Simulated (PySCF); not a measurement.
## [Ho(CN)2]+ at several levels of theory

Computed with PySCF 2.14.0 (density fitting, no spin-orbit coupling) at the geometry relaxed with PBE0:

```xyz
5
[Ho(CN)2]+ (singlet in the valence; each metal's 4f electrons, 10 of them, lie in its core potential, out of spins and levels)
Ho    0.0000    0.0000   -0.5748
C     1.8384    0.0000    0.6978
N     2.8378    0.0000    1.3021
C    -1.8384    0.0000    0.6978
N    -2.8378    0.0000    1.3021
```

```csv
level,basis,state,HOMO (eV),gap (eV),charge on Ho1 (e),population of f-type functions on Ho1 (polarisation alone where 4f lies in the core),dipole about the centre of mass (D),largest force component (eV/Å)
PBE0,"Ho lcecp-1-SVP with ECP56, C def2-SVP, N def2-SVP",singlet,-14.23,5.47,1.58,0.03,8.00,0.00
TPSSh,the same,singlet,-13.37,4.38,1.58,0.02,7.86,0.62
BLYP,the same,singlet,-12.46,2.92,1.37,0.02,7.29,1.50
```

In the lcecp rows the 4f levels are missing from HOMO and gap, and the state counts the valence alone.

Charges are Mulliken's, which hang on the basis. The relaxation used the grid (50, 194), these runs (75, 302) or, all-electron (x2c bases, spin-free X2C Hamiltonian), (99, 590).

What does PBE0 with Ho lcecp-1-TZVP with ECP56, C def2-TZVP, N def2-TZVP give here?

state singlet, HOMO (eV) -14.20, gap (eV) 5.46, charge on Ho1 (e) 1.85, population of f-type functions on Ho1 (polarisation alone where 4f lies in the core) 0.02, dipole about the centre of mass (D) 8.12, largest force component (eV/Å) 0.76. Time: 10 s on 2 threads of Arm Neoverse V1, on a shared host, from free ions and atoms.

In the first row's basis the gap widens with exact exchange: 2.9 eV for BLYP (none); 4.4 to 5.5 eV for TPSSh, PBE0 (a fixed share).

An lcecp potential fixes the number of 4f electrons, so in runs with it no electron can move into or out of that shell.
